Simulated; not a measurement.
The plutonium ion Pu2+, 92 electrons, occupied as [Rn] 5f5 6d1 (not the ground configuration).

Calculated with a radial shooting solver on a logarithmic mesh with Libxc functionals: scalar-relativistic Kohn-Sham, r2SCAN, spin-polarised, spherical densities, finite nucleus; open shells are filled with parallel spins first (spin-orbit coupling, left out, can overturn this in heavy ions); meta-GGA in the generalised Kohn-Sham scheme; Fermi nuclear charge, rms radius 5.8948 fm.

Energy parts (hartree):
| part | energy |
|---|---|
| total | -29552.0578 |
| kinetic | 35024.6802 |
| electron-nucleus | -75000.3539 |
| Hartree | 10914.2315 |
| exchange-correlation | -490.6156 |

Orbitals (lengths in bohr, moments of r in powers of bohr; r(max) is where P^2 peaks):
orbital,occ.,eigenvalue (hartree),r(max)
1s up,1,-4495.460,0.007815
1s down,1,-4495.460,0.007815
2s up,1,-849.3861,0.04671
2s down,1,-849.3855,0.04671
2p up,3,-700.7487,0.04015
2p down,3,-700.7481,0.04015
3s up,1,-216.9722,0.1323
3s down,1,-216.9448,0.1323
3p up,3,-175.7804,0.1356
3p down,3,-175.7518,0.1356
3d up,5,-141.0251,0.1111
3d down,5,-141.0031,0.1111
4s up,1,-56.74179,0.2944
4s down,1,-56.72833,0.2944
4p up,3,-43.24724,0.3154
4p down,3,-43.23847,0.3154
4d up,5,-29.97473,0.3184
4d down,5,-29.96383,0.3184
4f up,7,-16.08588,0.2761
4f down,7,-16.06272,0.2762
5s up,1,-13.23283,0.6104
5s down,1,-13.15138,0.6090
5p up,3,-9.04433,0.6782
5p down,3,-8.92993,0.6761
5d up,5,-4.67205,0.7627
5d down,5,-4.52837,0.7601
5f up,5,-0.72698,0.9794
5f down,0,-0.57515,0.9771
6s up,1,-2.49222,1.291
6s down,1,-2.36174,1.297
6p up,3,-1.46613,1.541
6p down,3,-1.36264,1.551
6d up,1,-0.54412,2.156
6d down,0,-0.44924,2.155

The highest occupied level is 6d up at -14.806 eV. The configuration is held as typed, so some empty levels lie below it. The density falls to 0.001 e/bohr^3 at r = 3.93 bohr.

The calculation behind this took 0.27 s (wall time) on one thread (processor not recorded).
